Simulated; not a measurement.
The numbers below are computed, except where a source is named.
Species: Rb V. Configuration: [Ar] 3d9.5 4s2 4p3.5 (fractional occupations, a model configuration).

Code: a radial shooting solver on a logarithmic mesh with Libxc functionals. Model: scalar-relativistic Kohn-Sham, LDA (Slater exchange, Perdew-Wang correlation), spin-polarised, spherical densities, finite nucleus; open shells are filled with parallel spins first (spin-orbit coupling, left out, can overturn this in heavy ions); Fermi nuclear charge, rms radius 4.2036 fm.

Energy parts (hartree):
total: -2971.23736
kinetic: 3042.28587
electron-nucleus: -7093.96643
Hartree: 1175.55145
exchange-correlation: -95.10825

Orbitals (lengths in bohr, moments of r in powers of bohr; r(max) is where P^2 peaks):
| orbital | occ. | eigenvalue (hartree) | <r^2> | r(max) | <1/r> | <r^4> |
|---|---|---|---|---|---|---|
| 1s up | 1 | -553.9377 | 0.002193 | 0.02632 | 37.83 | 0.00001240 |
| 1s down | 1 | -553.9250 | 0.002193 | 0.02632 | 37.83 | 0.00001240 |
| 2s up | 1 | -76.04903 | 0.03738 | 0.1498 | 8.420 | 0.002411 |
| 2s down | 1 | -76.01782 | 0.03737 | 0.1498 | 8.422 | 0.002409 |
| 2p up | 3 | -67.74475 | 0.02946 | 0.1196 | 8.236 | 0.001736 |
| 2p down | 3 | -67.71560 | 0.02945 | 0.1196 | 8.237 | 0.001734 |
| 3s up | 1 | -13.14554 | 0.2975 | 0.4503 | 2.820 | 0.1391 |
| 3s down | 1 | -13.09896 | 0.2974 | 0.4504 | 2.819 | 0.1387 |
| 3p up | 3 | -10.47855 | 0.3107 | 0.4450 | 2.672 | 0.1606 |
| 3p down | 3 | -10.43043 | 0.3104 | 0.4452 | 2.672 | 0.1600 |
| 3d up | 5 | -6.05888 | 0.3253 | 0.3891 | 2.421 | 0.2153 |
| 3d down | 4.5 | -6.00663 | 0.3240 | 0.3893 | 2.422 | 0.2126 |
| 4s up | 1 | -3.00904 | 2.021 | 1.205 | 1.006 | 6.055 |
| 4s down | 1 | -2.90239 | 2.035 | 1.203 | 1.006 | 6.189 |
| 4p up | 3 | -2.33423 | 2.496 | 1.319 | 0.8961 | 9.443 |
| 4p down | 0.5 | -2.23078 | 2.544 | 1.320 | 0.8903 | 9.913 |

The highest occupied level is 4p down at -60.703 eV. The density falls to 0.001 e/bohr^3 at r = 3.02 bohr. Spin moment in Bohr magnetons: 3. The spin density at the nucleus is -1.0516 e/bohr^3 (1s -0.6003, 2s -0.7620, 3s 0.4466, 4s -0.1359). The electron density at the nucleus is 5.556e+04 e/bohr^3 (large components only).

Run time: the calculation behind this took 0.2 s of wall time on one thread (processor not recorded).
